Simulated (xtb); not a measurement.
C4H7BFN, SMILES CCC1=NCB1F. All values are semi-empirical tight-binding results from xtb (GFN2-xTB unless named), good for trends rather than for accurate numbers. Coordinates come from a GFN2-xTB optimisation. The structure was generated by enumeration, and PubChem lists no compound with its InChIKey, so it may never have been made. Other conformers were not sampled.

Optimised geometry:

Bond lengths (Å): C1–C2 1.529, C1–H8 1.087, C1–H9 1.088, C1–H10 1.088, C2–C3 1.480, C2–H11 1.092, C2–H12 1.095, C3–N4 1.292, C3–B6 1.545, N4–C5 1.471, C5–B6 1.587, C5–H13 1.090, C5–H14 1.086, B6–F7 1.326. Angles (°): C2–C1–H8 110.2, C2–C1–H9 110.4, C2–C1–H10 110.4, H8–C1–H9 108.5, H8–C1–H10 108.7, H9–C1–H10 108.5, C1–C2–C3 111.0, C1–C2–H11 110.9, C1–C2–H12 109.1, C3–C2–H11 109.6, C3–C2–H12 107.8, H11–C2–H12 108.4, C2–C3–N4 126.8, C2–C3–B6 144.4, N4–C3–B6 86.4, C3–N4–C5 101.5, N4–C5–B6 79.2, N4–C5–H13 113.1, N4–C5–H14 109.4, B6–C5–H13 120.6, B6–C5–H14 120.6, H13–C5–H14 109.5, C3–B6–C5 86.3, C3–B6–F7 127.3, C5–B6–F7 127.2.

### Question
Estimate the properties. (Estimate from the structure and the level; the computed values follow.)

### Answer

The orbital gap is 3.13 eV and the dipole moment is 1.82 D. The zero-point energy is 68.0 kcal/mol. The G − E(el) at 298.15 K (modified RRHO) comes out as 48.0 kcal/mol and the static polarisability (D4 model) is 63.7 bohr³. The solvation energy, GFN2-xTB/ALPB(water) is -3.6 kcal/mol and the solvation energy, GFN2-xTB/ALPB(ether) is -5.8 kcal/mol.

Computed IR lines (harmonic; lines under 4 % of the strongest left out, lines within 3 cm⁻¹ merged):
ν (cm⁻¹): 201 (w), 412 (w), 562 (w), 626 (m), 716 (w), 821 (w), 829 (m), 884 (m), 1001 (w), 1046 (w), 1102 (w), 1212 (s), 1226 (vs), 1301 (w), 1370 (vs), 1623 (s), 2946 (w), 2986 (w), 2993 (m), 3017 (m), 3039 (m), 3046 (m) (against the strongest line: vs over 80 %, s over 45 %, m over 15 %, w over 4 %, vw less)

Computed atomic charges and the Wiberg bond orders between heavy atoms:
charges (e) C1 -0.11, C2 -0.06, C3 0.03, N4 -0.22, C5 -0.07, B6 0.36, F7 -0.28, H8 0.05, H9 0.04, H10 0.05, H11 0.06, H12 0.06, H13 0.04, H14 0.05. Bond orders C1–C2 1.00, C2–C3 1.04, C3–N4 1.76, N4–C5 0.99, C3–B6 1.00, C5–B6 0.97, B6–F7 1.06.
